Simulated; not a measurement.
System: C₂, charge 0, singlet. The singlet is the ground state, with a triplet close above it; no result for the triplet is given here. C2 (SMILES [C]=[C]).
B3LYP-D3(BJ)/def2-TZVP minimum from the program:
```xyz
2

C      0.0000     0.0000    -0.6236
C      0.0000     0.0000     0.6236
```

Total energies in cc-pVQZ, 8 correlated electrons, 2 frozen orbitals. Radicals and triplets start from unrestricted determinants; spin-orbit coupling is neglected. Correlated methods leave the cores frozen. No relativity. The T1 diagnostic of C2 ([C]=[C], singlet) reaches 0.039 in the sets run. The restricted determinant of C2 ([C]=[C], singlet) is unstable towards broken spin symmetry in at least one set run. It is also a saddle point: another restricted determinant lies lower, at -75.44335 Eh, so the HF row is not the lowest restricted HF energy. All correlated rows start from the higher determinant.

```json
[
 {"method": "HF", "program": "unnamed code", "energy (Eh)": "-75.40569", "minus CCSDT(Q) (mEh)": "398.17"},
 {"method": "MP2", "program": "unnamed code", "energy (Eh)": "-75.77738", "minus CCSDT(Q) (mEh)": "26.48"},
 {"method": "CCSD", "program": "unnamed code", "energy (Eh)": "-75.76566", "minus CCSDT(Q) (mEh)": "38.20"},
 {"method": "CCSD(T)", "program": "unnamed code", "energy (Eh)": "-75.80082", "minus CCSDT(Q) (mEh)": "3.04"},
 {"method": "CCSDT(Q)", "program": "unnamed code", "energy (Eh)": "-75.80386", "minus CCSDT(Q) (mEh)": "0.00"}
]
```

Rough core times of the program's runs on a shared machine: CCSD(T) under 20 s, CCSDT(Q) 2 min.
